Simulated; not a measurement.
Results of a calculation; reference values are marked as such.
Q: Ionisation of the lawrencium ion Lr4+, [Rn] 5f13, to Lr5+, [Rn] 5f12, under several functionals. Non-relativistic Kohn-Sham, spin-polarised, spherical densities, point nucleus; open shells are filled with parallel spins first (spin-orbit coupling, left out, can overturn this in heavy ions); a radial shooting solver on a logarithmic mesh with Libxc functionals. Known Delta-SCF values: RPBE 75.000 eV; revTPSS 74.966 eV. What does BP86 give, and what is its highest occupied eigenvalue?

A: 75.153 eV by Delta-SCF; the 5f eigenvalue is -65.528 eV. NIST: 56 eV (theoretical).

Beside tabulated values, note that relativity, absent from the non-relativistic runs, is large for the heavy elements.

Timing: 22 timed runs behind this took 0.23 to 0.26 s of wall time each (median 0.25 s), on one thread of Arm Neoverse V2. The hosts were shared with other jobs.
